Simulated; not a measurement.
Results of a calculation; reference values are marked as such.
Problem. Spin polarisation of the 6p5 shell in Ra3+. Start: [Hg] 6p(up 2.5, down 2.5); electrons of 6p are moved from spin down to spin up, other shells keep equal spins. Code: a radial shooting solver on a logarithmic mesh with Libxc functionals. Model: scalar-relativistic Kohn-Sham, r2SCAN, spin-polarised, spherical densities, finite nucleus; meta-GGA in the generalised Kohn-Sham scheme; Fermi nuclear charge, rms radius of each element as measured or else 0.836 A^(1/3) + 0.57 fm. Estimate the energy gained and the exchange splitting at a moment of 1 Bohr magnetons.

Solution. At moment 1 the spin-polarisation energy is -0.259 eV and the 6p exchange splitting 1.039 eV, that is 1.039 eV per Bohr magneton; E = -I m^2/4 would give I = 1.037 eV.

Timing: of two timed runs behind this, the shorter took 0.27 s of wall time and the longer 0.29 s, on one thread (processor not recorded).
